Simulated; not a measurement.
The numbers below are computed, except where a source is named.
Pa LII, 40 electrons, occupied as [Kr] 4d4.

Code: a radial shooting solver on a logarithmic mesh with Libxc functionals. Model: scalar-relativistic Kohn-Sham, PBEsol, spin-polarised, spherical densities, finite nucleus; open shells are filled with parallel spins first (spin-orbit coupling, left out, can overturn this in heavy ions); Fermi nuclear charge, rms radius 5.6995 fm.

Energy parts (eV):
total: -688345.75
kinetic: 813248.67
electron-nucleus: -1628910.65
Hartree: 136805.53
exchange-correlation: -9489.30

Orbitals (lengths in bohr, moments of r in powers of bohr; <r^-3> diverges for s and p1/2; r(90%) holds 90 % of the orbital's charge):
orbital  occ.  eigenvalue (eV)  <r^-3>  r(90%)  <1/r>
1s up       1        -115484.1       -  0.0257  120.2
1s down     1        -115483.9       -  0.0257  120.2
2s up       1        -23646.24       -  0.0909  28.34
2s down     1        -23640.26       -  0.0909  28.34
2p up       3        -20170.58   45360  0.0885  23.82
2p down     3        -20165.42   45380  0.0885  23.83
3s up       1        -7835.431       -   0.218  10.58
3s down     1        -7832.011       -   0.218  10.58
3p up       3        -6860.828   11270   0.227  9.311
3p down     3        -6857.051   11270   0.227  9.314
3d up       5        -6021.820    1269   0.212  8.647
3d down     5        -6016.540    1268   0.212  8.647
4s up       1        -3600.203       -   0.425  5.050
4s down     1        -3585.462       -   0.426  5.048
4p up       3        -3244.202    3739   0.449  4.565
4p down     3        -3229.722    3732   0.449  4.561
4d up       4        -2911.557   413.8   0.454  4.251
4d down     0        -2897.005   413.5   0.455  4.249

The highest occupied level is 4d up at -2911.6 eV. For comparison, the ionisation energy in NIST's Atomic Spectra Database is 2968 eV (theoretical). In exact Kohn-Sham theory the highest level is minus the ionisation energy, but local and semilocal functionals leave it too shallow, through self-interaction and a potential that decays too fast; potentials with the right tail come closer. Spin moment in Bohr magnetons: 4. Summed over all electrons, <r^2> = 1.785 bohr^2, which gives a Langevin (diamagnetic) susceptibility term of -1.41 x 10^-6 cm^3/mol.

Cost: the calculation behind this needed 0.17 s (wall time) on one thread (processor not recorded).
